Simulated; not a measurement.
CH₆BFSi, SMILES `CB(F)[SiH3]`. Total charge 0; spin multiplicity 1. Geometry: relaxed with PBE0-D4/def2-TZVP.

```xyz
10

C    -1.156   -1.094    0.161
B    -0.553    0.336    0.276
F    -1.309    1.315    0.769
Si    1.346    0.853   -0.282
H    -0.535   -1.808    0.715
H    -2.186   -1.166    0.516
H    -1.113   -1.433   -0.881
H     1.304    1.878   -1.363
H     2.115   -0.320   -0.783
H     2.086    1.438    0.872
```

(1) What is the dipole moment at ωB97M-V/def2-TZVPP? (Best estimate.)

(2) And with PBE, r2SCAN, B3LYP? (Best estimate.)

(3) Give the Mulliken charges with ωB97M-V, r2SCAN, B3LYP in def2-TZVPP. (Estimate.)

Results:

(1) The calculation gave: 1.33 D, with components (-0.25, -1.29, -0.20) D in this frame, pointing from negative to positive charge.

(2) The calculation gave: PBE 1.31 D, r2SCAN 1.34 D, B3LYP 1.33 D.

(3) Computed: 
| atom | ωB97M-V | r2SCAN | B3LYP |
| --- | --- | --- | --- |
| C1 | -0.34 | -0.24 | -0.30 |
| B2 | 0.29 | 0.34 | 0.34 |
| F3 | -0.22 | -0.24 | -0.23 |
| Si4 | 0.00 | 0.13 | 0.08 |
| H5 | 0.12 | 0.08 | 0.11 |
| H6 | 0.12 | 0.07 | 0.11 |
| H7 | 0.12 | 0.08 | 0.11 |
| H8 | -0.03 | -0.07 | -0.06 |
| H9 | -0.04 | -0.08 | -0.08 |
| H10 | -0.03 | -0.07 | -0.06 |

B3LYP here is the variant with VWN-RPA as its local correlation; programs differ in this.

Wall times of runs on this molecule (10 atoms): PBE0-D4/def2-TZVPP single point, 3.4 s; B97M-V/def2-TZVPP single point, 12 s; wB97M-V/def2-TZVPP single point, 16 s; PBE0-D4/def2-TZVP relaxation, 29 s; PBE0-D4/def2-TZVP vibrational analysis, 2.4 min. They ran on 2 threads (processor not recorded). The program was a development build.
